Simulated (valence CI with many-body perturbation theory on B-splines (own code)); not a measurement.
No LXX: one-electron terms

Computed by relativistic CI+MBPT: five valence electrons over a frozen Dirac-Fock core [Ar] 3d10, radial functions for each j: 11 s, 11 p, 10 d, 8 f, 5 g, 2 h, with the one-electron correlation potential Σ1, the two-electron term Σ2, the three-electron term Σ3, Breit, model QED; selected CI, second order for the rest, scaled by the run's own slope (own B-spline code, finite nucleus).

The last digits are not significant, and no measured levels were compared; by estimate large intervals hold to a few tenths of a per cent, small ones and those within an open d or f shell to about a per cent. Among the levels kept, up to 2200 cm⁻¹ of a level comes from second order outside the variational space, and about a tenth of that is noise between levels of different J, which matters for small intervals.

These are the spectroscopic orbitals of the CI (the correlating ones are not listed), shaped by the core and the other valence electrons. h is the expectation value of the core's Dirac-Fock operator, without the valence repulsion; Σ1 is computed up to l = 3 at one energy for each symmetry, that of its lowest orbital but kept below the first core excitation, so for empty shells it is not the orbital's own correlation shift; Breit and QED include the response of the core.

```csv
Orbital,h (hartree),Σ1 (cm⁻¹),Breit (cm⁻¹),QED (cm⁻¹),⟨r⟩ (bohr)
4s1/2,-228.6,-18093,58727,43939,0.2463
5s1/2,-137.54,-6583,26240,20369,0.4119
6s1/2,-91.791,-3207,13669,10932,0.6216
7s1/2,-65.582,-1833,8132,6558,0.8734
8s1/2,-49.181,-1152,5232,4241,1.168
9s1/2,-38.241,-774,3565,2899,1.506
4p1/2,-222.05,-20045,91556,8056,0.2408
5p1/2,-134.32,-7346,41446,3755,0.4096
6p1/2,-89.995,-3624,21629,2041,0.6217
7p1/2,-64.483,-2084,12961,1232,0.8762
8p1/2,-48.461,-1316,8380,800,1.173
9p1/2,-37.744,-887,5730,549,1.514
4p3/2,-200.89,-14598,42980,9031,0.2683
5p3/2,-124.22,-5935,20155,4330,0.4448
6p3/2,-84.4,-3065,12762,2402,0.6643
7p3/2,-61.065,-1808,7775,1471,0.9265
8p3/2,-46.222,-1161,5086,965,1.232
9p3/2,-36.199,-792,3509,667,1.579
4d3/2,-191.66,-17997,38873,-1139,0.2543
5d3/2,-119.74,-7040,18426,-458,0.4355
6d3/2,-81.895,-3606,10188,-232,0.6592
7d3/2,-59.524,-2120,6232,-134,0.9255
8d3/2,-45.207,-1359,4089,-84.7,1.235
4d5/2,-187.52,-16013,25110,711,0.2613
5d5/2,-117.69,-6252,11422,424,0.4441
6d5/2,-80.736,-3204,6382,260,0.6694
7d5/2,-58.805,-1886,3867,168,0.9375
8d5/2,-44.73,-1211,2524,114,1.248
4f5/2,-178.09,-16880,18538,-1350,0.2318
5f5/2,-113.43,-5526,7797,-634,0.4202
6f5/2,-78.404,-2773,4067,-353,0.6499
7f5/2,-57.384,-1635,2425,-217,0.9221
4f7/2,-176.77,-15379,9102,-446,0.2349
5f7/2,-112.71,-5076,3916,-182,0.4238
6f7/2,-77.979,-2569,2120,-95.0,0.6541
7f7/2,-57.114,-1524,1283,-56.3,0.9270
5g7/2,-110.32,,1080,-185,0.3808
6g7/2,-76.65,,856,-123,0.6134
7g7/2,-56.298,,588,-82.9,0.8888
5g9/2,-109.99,,218,25.9,0.3827
6g9/2,-76.457,,175,0.4,0.6156
7g9/2,-56.175,,114,-4.2,0.8912
6h9/2,-76.153,,,,0.5516
6h11/2,-76.031,,,,0.5531
```

Among the shells of the start configuration 4s2 4p3, Σ1 is largest in size for 4p1/2, where it is 0.041 % of h.

Lowest root of each symmetry, sizes in configuration state functions:

| J | Parity | Roots | Reference | Variational | Second order | Change by selected CI (cm⁻¹) | Change by second order (cm⁻¹) |
| --- | --- | --- | --- | --- | --- | --- | --- |
| 1/2 | even | 15 | 62 | 31987 | 1368988 | -17739 | -505 |
| 3/2 | even | 25 | 102 | 32000 | 2742698 | -20407 | -829 |
| 5/2 | even | 27 | 113 | 32000 | 3455170 | -22088 | -1059 |
| 7/2 | even | 21 | 93 | 31975 | 3660756 | -17495 | -1701 |
| 9/2 | even | 15 | 64 | 31995 | 3305335 | -17688 | -1481 |
| 11/2 | even | 6 | 30 | 31993 | 2466281 | -28186 | -855 |
| 13/2 | even | 2 | 10 | 31953 | 1797602 | -37408 | -352 |
| 1/2 | odd | 13 | 86 | 31995 | 917374 | -14454 | -339 |
| 3/2 | odd | 22 | 145 | 31989 | 1804708 | -14572 | -551 |
| 5/2 | odd | 20 | 163 | 31996 | 2345955 | -13367 | -1204 |
| 7/2 | odd | 17 | 152 | 31997 | 2482420 | -29168 | -1085 |
| 9/2 | odd | 10 | 116 | 31995 | 2438317 | -21679 | -1033 |
| 11/2 | odd | 3 | 74 | 31998 | 1890065 | -24210 | -499 |

The calculation behind this needed 5.2 min (wall time) on one thread of Arm Neoverse V1. The host was shared with other jobs.
